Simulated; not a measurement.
Results at the PBE0-D4/def2-TZVP geometry: HOMO energy (ωB97M-V/def2-TZVPP) -10.79 eV; HOMO–LUMO gap (B3LYP/def2-TZVPP) 6.53 eV; HOMO–LUMO gap (PBE0/def2-TZVPP) 6.93 eV.

Problem. Which molecule gave them?
A. `F[SiH2]C#C[SiH2]Cl`
B. `N[SiH2]S[Si](N)(F)F`
C. `C[SiH](F)N[SiH2]O`
D. `CO[SiH](F)O[SiH2]Cl`

Solution. A. The others give `C[SiH](F)N[SiH2]O`: -10.46, 8.08, 8.62; `CO[SiH](F)O[SiH2]Cl`: -11.19, 8.68, 9.13; `N[SiH2]S[Si](N)(F)F`: -9.76, 7.41, 7.92.

B3LYP here is the variant with VWN-RPA as its local correlation; programs differ in this.

Wall-clock time of a run on species here: PBE0-D4/def2-TZVP vibrational analysis, 4 min. It ran on 4 threads of Intel Xeon Platinum 8259CL. Shared host; development build.
